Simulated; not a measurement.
Values are calculated unless marked as measured or tabulated.
Species: Mt0.875+. Configuration: [Ar] 3d(3/2: 4, 5/2: 5.125) 4s2 4p6 4d10 4f14 5s2 5p6 5d10 5f14 6s2 6p6 6d7 7s2 (fractional occupations, a model configuration). Code: a radial shooting solver on a logarithmic mesh with Libxc functionals. Model: Dirac Kohn-Sham, PBEsol, spin-unpolarised, spherical densities, point nucleus; open shells fill j = l - 1/2 first.

X-ray form factor f0, the Fourier transform of the density (f0(0) = 108.125):

sin(theta)/lambda (1/angstrom),f0 (electrons)
0.05,106.834
0.1,103.350
0.15,98.554
0.2,93.290
0.25,88.082
0.3,83.154
0.4,74.308
0.5,66.717
0.6,60.242
0.8,50.094
1,42.775
1.25,36.192
1.5,31.225
2,23.522

Cost: the run behind this took 0.3 s of wall time on one thread (processor not recorded).
